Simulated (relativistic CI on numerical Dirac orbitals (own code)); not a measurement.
**At: computed level list**

Method of calculation: Dirac-Coulomb-Breit CI, KLI orbitals optimised for each configuration, model QED (radiative potential, 1s self-energy scaled to tabulated hydrogen-like ionisation energies), valence Slater integrals scaled by 0.85, P86 correlation energy added to each configuration (own radial code, finite nucleus).

Configurations in the expansion (outside the closed core [Xe] 4f14 5d10): 6s²6p⁵, 6s²6p⁴6d, 6s²6p⁴7s, 6s²6p⁴8s, 6s²6p⁴7p, 6s6p⁶, 6s²6p⁴8p, 6s²6p⁴7d, 6s²6p⁴5f, 6s²6p⁴8d, 6s²6p⁴6f, 6s²6p⁴5g, 6s²6p⁴7f, 6s²6p⁴8f, 6s²6p³6d², 6s²6p²6d³, 6s²6p²6d²7s, 6s²6p²6d²8s, 6s²6p²6d²7p, 6s²6p²6d²8p. Double excitations out of closed p, d and f shells are left out; levels of such configurations are missing from the list, as are those of other unlisted configurations, and high levels can miss mixing partners. These lack a partner that the ground configuration has and come out too high: 6s²6p⁴7d, 6s²6p⁴5f, 6s²6p⁴8d, 6s²6p⁴6f, 6s²6p⁴5g.

The lowest level is 6s²6p⁵ ²P°3/2, with 99 % of that term; Hund's rules for 6s²6p⁵ give ²P° with J = 3/2, in agreement.

```
No.  Configuration  Term     J  E (cm⁻¹)   %  jj configuration (%)
  1         6s²6p⁵   ²P°   3/2       0.0  99          6p3/2^3 (99)
  2         6s²6p⁵   ²P°   1/2   24051.3  99    6p1/2 6p3/2^4 (99)
  3      6p⁴(3P)7s    ⁴P   5/2   44981.0  78       6p3/2^2 7s (97)
  4      6p⁴(3P)7s    ²P   3/2   47042.2  59       6p3/2^2 7s (96)
  5      6p⁴(1S)7s    ²S   1/2   54328.3  43       6p3/2^2 7s (87)
  6      6p⁴(3P)7p   ⁴P°   3/2   55250.2  39    6p3/2^2 7p1/2 (97)
  7      6p⁴(3P)7p   ⁴D°   5/2   55446.1  32    6p3/2^2 7p1/2 (91)
  8      6p⁴(3P)7p   ²D°   5/2   56421.9  56    6p3/2^2 7p3/2 (91)
  9      6p⁴(3P)7p   ⁴D°   7/2   56498.7  78    6p3/2^2 7p3/2 (98)
 10      6p⁴(3P)7p   ²P°   1/2   56561.0  48    6p3/2^2 7p3/2 (97)
 11      6p⁴(3P)7p   ²P°   3/2   57899.4  52    6p3/2^2 7p3/2 (96)
 12      6p⁴(3P)6d    ⁴D   7/2   59059.6  55    6p3/2^2 6d5/2 (86)
 13      6p⁴(3P)6d    ⁴D   5/2   59276.8  53    6p3/2^2 6d3/2 (75)
 14      6p⁴(3P)6d    ⁴D   3/2   59375.9  37    6p3/2^2 6d3/2 (95)
 15      6p⁴(3P)6d    ²P   1/2   59600.4  60    6p3/2^2 6d3/2 (56)
 16      6p⁴(3P)6d    ⁴F   9/2   59612.2  77    6p3/2^2 6d5/2 (98)
 17      6p⁴(3P)6d    ²F   7/2   60571.2  56    6p3/2^2 6d3/2 (88)
 18      6p⁴(3P)6d    ²P   3/2   60876.4  28    6p3/2^2 6d5/2 (73)
 19      6p⁴(3P)6d    ⁴P   1/2   61133.7  47    6p3/2^2 6d5/2 (52)
 20      6p⁴(3P)6d    ²D   5/2   61486.9  36    6p3/2^2 6d5/2 (49)
 21      6p⁴(3P)8s    ⁴P   5/2   62216.9  55       6p3/2^2 8s (68)
 22      6p⁴(3P)8s    ²P   3/2   62959.2  48       6p3/2^2 8s (73)
 23      6p⁴(1S)7p   ²P°   1/2   64527.4  48    6p3/2^2 7p1/2 (84)
 24      6p⁴(3P)8p   ⁴P°   3/2   65283.7  30    6p3/2^2 8p1/2 (80)
 25      6p⁴(3P)8p   ⁴D°   5/2   65492.7  32    6p3/2^2 8p1/2 (90)
 26      6p⁴(3P)8p   ²D°   5/2   65808.6  58    6p3/2^2 8p3/2 (90)
 27      6p⁴(3P)8p   ⁴D°   7/2   65828.0  78    6p3/2^2 8p3/2 (98)
 28      6p⁴(3P)8p   ²P°   1/2   66015.0  40    6p3/2^2 8p3/2 (87)
 29      6p⁴(1S)7p   ²P°   3/2   66106.0  39    6p3/2^2 7p3/2 (75)
 30      6p⁴(3P)8p   ²P°   3/2   66475.5  53    6p3/2^2 8p3/2 (94)
 31      6p⁴(3P)7d    ⁴D   3/2   67450.5  28    6p3/2^2 7d3/2 (79)
 32      6p⁴(3P)7d    ⁴D   5/2   67562.1  45    6p3/2^2 7d3/2 (73)
 33      6p⁴(3P)7d    ⁴D   7/2   67587.3  52    6p3/2^2 7d5/2 (87)
 34      6p⁴(3P)7d    ²P   1/2   67702.9  55    6p3/2^2 7d3/2 (60)
 35      6p⁴(3P)7d    ⁴F   9/2   67848.1  77    6p3/2^2 7d5/2 (97)
 36      6p⁴(3P)7d    ⁴P   1/2   68362.2  43    6p3/2^2 7d5/2 (61)
 37      6p⁴(3P)7d    ²F   7/2   68383.9  56    6p3/2^2 7d3/2 (89)
 38      6p⁴(3P)5f   ⁴F°   9/2   68637.1  49    6p3/2^2 5f7/2 (93)
 39      6p⁴(3P)5f   ⁴F°   7/2   68640.6  45    6p3/2^2 5f5/2 (83)
 40      6p⁴(1D)5f   ²F°   5/2   68644.1  39    6p3/2^2 5f5/2 (92)
 41      6p⁴(3P)5f   ²F°   7/2   68647.9  57    6p3/2^2 5f7/2 (83)
 42      6p⁴(3P)5f   ⁴G°  11/2   68662.2  78    6p3/2^2 5f7/2 (98)
 43      6p⁴(3P)5f   ²D°   3/2   68663.1  48    6p3/2^2 5f5/2 (84)
 44      6p⁴(3P)5f   ²G°   9/2   68666.1  57    6p3/2^2 5f5/2 (93)
 45      6p⁴(1D)5f   ²D°   5/2   68667.9  36    6p3/2^2 5f7/2 (92)
```

Energies count from the lowest computed level; ° marks odd parity. Percentages are summed over parent terms; the parents shown are those of the largest component, closed shells are left out there. Filled j subshells are mostly left out of the jj labels.

The mean weight of the leading LS term, summed over parents, in these 45 levels is 53 %, and that of the leading jj configuration (from the same eigenvectors) 85 %, so jj coupling describes them better and the LS labels are nominal.

For a near-neutral ion this model can misplace configurations by up to about 10,000 cm⁻¹ (more where the count of f electrons changes) and terms by 10 to 25 % of their spread. Rates follow the energies as ν³ (E1, M1) or ν⁵ (E2), so they and the lifetimes can be off by large factors. The fine structure of a lone outer electron comes out too small, for d and f at times inverted, and misplaced configurations move strength between like terms.

LS names give the leading component of a level, which can be under half, so a name can repeat, a term be missing and a line seem to break the LS rules.

The run behind this took 3.8 s of wall time on one thread of Arm Neoverse V2. The host was shared with other jobs, which can slow a run.
